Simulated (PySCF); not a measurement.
Isomers of C4H7NSi. Computed with PySCF 2.14.0, PBE0-D3(BJ)/def2-SVP geometry optimisation, gas phase. Energies are electronic, without zero-point or thermal terms, for one conformer each. No frequencies were run at this level. Point groups hold within 0.08 Å.

Question: Order them by energy at this level, lowest first, and give relative energies in kcal/mol.
A. `[CH2:1]=[N:2][SiH2:3][C:4]#[C:5][CH3:6]` with C1–N2–Si3–C4 0°
B. `C1C(C#N)([SiH3])C1`
C. `[CH2:1]=[C:2]([CH3:3])[SiH2:4][C:5]#[N:6]` with C1–C2–Si4–C5 125°
D. `[N:1]#[C:2][SiH2:3][CH:4]1[CH2:5][CH2:6]1` with C2–Si3–C4–C5 38°
E. `[CH:1]#[C:2][Si@@H:3]([CH3:4])[N:5]=[CH2:6]` with C2–Si3–N5–C6 117°

Answer: C (0.0), D (1.1), B (8.7), E (20.3), A (20.9).

As drawn, the lowest has a C≡N group and a C=C bond outside aromatic rings, which the highest lacks; the highest has a C≡C bond and a C=N bond, which the lowest lacks. Neighbours under 2.5 kcal/mol apart (C=C(C)[SiH2]C#N and N#C[SiH2]C1CC1; C#C[Si@@H](C)N=C and C=N[SiH2]C#CC) can change places with a better method, another conformer or zero-point energy.

```json
{"SMILES": "C=C(C)[SiH2]C#N", "E (Eh)": "-500.23369", "E rel (kcal/mol)": "0.0", "dipole (D)": "3.77", "point group": "C1", "A, B, C (MHz)": "4770, 1756, 1490"}
{"SMILES": "N#C[SiH2]C1CC1", "E (Eh)": "-500.23195", "E rel (kcal/mol)": "1.1", "dipole (D)": "3.75", "point group": "near Cs", "A, B, C (MHz)": "4404, 2141, 1655"}
{"SMILES": "N#CC1([SiH3])CC1", "E (Eh)": "-500.21978", "E rel (kcal/mol)": "8.7", "dipole (D)": "4.02", "point group": "Cs", "A, B, C (MHz)": "3579, 2610, 1746"}
{"SMILES": "C#C[Si@@H](C)N=C", "E (Eh)": "-500.20140", "E rel (kcal/mol)": "20.3", "dipole (D)": "0.82", "point group": "C1", "A, B, C (MHz)": "3829, 2091, 1478"}
{"SMILES": "C=N[SiH2]C#CC", "E (Eh)": "-500.20031", "E rel (kcal/mol)": "20.9", "dipole (D)": "3.05", "point group": "near Cs", "A, B, C (MHz)": "5835, 1389, 1145"}
```

Question: As an exercise, what shares would exp(−E/RT) give at 298.15 K from these electronic energies alone (no entropy, no degeneracies)?

Answer: RT = 0.592 kcal/mol: C=C(C)[SiH2]C#N 86.3 %, N#C[SiH2]C1CC1 13.7 %, N#CC1([SiH3])CC1 under 0.1 %, C#C[Si@@H](C)N=C under 0.1 %, C=N[SiH2]C#CC under 0.1 %.

Run times: 5 timed runs behind this (PBE0-D3(BJ)/def2-SVP geometry optimisation; inputs of 13 atoms) took 27 to 84 s of wall time each (median 40 s), on one thread of various Arm Neoverse processors (where recorded). Some hosts were shared with other jobs.
